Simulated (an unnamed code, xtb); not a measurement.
Molecule: SeF3, net charge 0, doublet state. SMILES: F[Se](F)F

Atoms: Se1, F2, F3, F4. Bonds: Se1-F2, Se1-F3, Se1-F4.

Optimised bond lengths (Å) and angles (degrees) at several levels: GFN1-xTB with xtb; GFN2-xTB with xtb; B3LYP-D3(BJ)/def2-TZVP with the unnamed code.

| coordinate | GFN1-xTB | GFN2-xTB | B3LYP-D3(BJ)/def2-TZVP |
|---|---|---|---|
| Se1-F2 | 1.801 | 1.878 | ___ |
| Se1-F4 | 1.727 | 1.742 | ___ |
| F2-Se1-F3 | 179.6 | 152.0 | ___ |
| F2-Se1-F4 | 90.2 | 82.6 | ___ |

Q: Some entries are withheld; supply them.

A: 
- Se1-F2, B3LYP-D3(BJ)/def2-TZVP: 1.814
- Se1-F4, B3LYP-D3(BJ)/def2-TZVP: 1.719
- F2-Se1-F3, B3LYP-D3(BJ)/def2-TZVP: 168.2
- F2-Se1-F4, B3LYP-D3(BJ)/def2-TZVP: 86.6
